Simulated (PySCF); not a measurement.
Compound: C5H9ClSi.
InChI=1S/C5H9ClSi/c6-7-4-2-1-3-5-7/h1-2,7H,3-5H2/t7-/m1/s1

Method used: PySCF 2.14.0, density-fitted response routines, TDDFT B3LYP/def2-SVPD, vertical, gas phase, core orbitals frozen in the response. Isolated species at its GFN2-xTB geometry (one conformer only).

Computed states:

| state | E (eV) | f |
| --- | --- | --- |
| S1 | 6.18 | 0.013 |
| S2 | 6.70 | 0.061 |
| S3 | 6.75 | 0.0031 |
| S4 | 6.85 | 0.033 |
| S5 | 7.08 | 0.0029 |
| S6 | 7.21 | 0.0096 |
| S7 | 7.28 | 0.029 |
| S8 | 7.38 | 0.018 |

Broadening: Gaussians 0.3 eV wide at half height, area fixed by f = 4.319×10⁻⁹ ∫ε dν̃. The cross-section is σ = 3.8235×10⁻²¹ ε cm², given in Mb (10⁻¹⁸ cm²). The width is an assumption, not a result. The curve ends short of the highest state used, and states not computed would add to its high-energy end.

**Question.** Give the broadened spectrum and its maxima.

**Answer.** 
(E (eV), σ (Mb)): (5.73, 0.01), (5.77, 0.03), (5.82, 0.09), (5.86, 0.20), (5.91, 0.50), (5.95, 0.92), (6.00, 1.72), (6.05, 2.74), (6.09, 3.56), (6.14, 4.30), (6.18, 4.48), (6.23, 4.13), (6.27, 3.50), (6.32, 2.64), (6.37, 2.19), (6.41, 2.51), (6.46, 4.19), (6.50, 6.81), (6.55, 11.67), (6.59, 16.42), (6.64, 22.36), (6.69, 26.81), (6.73, 28.44), (6.78, 27.75)

Maxima: 201 nm (6.18 eV), ε about 1200, made up of S1 (100%); 184 nm (6.74 eV), ε about 7500, made up of S2 (69%) and S4 (27%) (ε in L mol⁻¹ cm⁻¹; maxima over ε = 5, shares over 10%).

**Question.** What would ε be at 6.74 eV, the highest of these maxima, with half the width (0.15 eV)?

**Answer.** About 10600 L mol⁻¹ cm⁻¹ against 7470, a factor of about 1.4; a lone state at its own centre would give exactly 2.

**Question.** On this curve, what absorbance would a 10⁻⁴ mol/L sample give at 193 nm over a 1 cm path?

**Answer.** 193 nm is 6.424 eV, where ε is about 740 L mol⁻¹ cm⁻¹, so A = ε c l ≈ 0.074 (Beer–Lambert, with the gas-phase spectrum and the assumed width).

**Question.** Coming from long wavelengths, where does ε first pass 100 L mol⁻¹ cm⁻¹?

**Answer.** At about 210 nm (5.89 eV), 0.28 eV below S1.

Run time: the TDDFT B3LYP/def2-SVPD run behind this (16 atoms in its input) took 86 s (wall time) on one thread of Intel Xeon at 2.5 GHz, with a peak memory of 0.9 GiB. The host was shared with other jobs, which can slow a run.
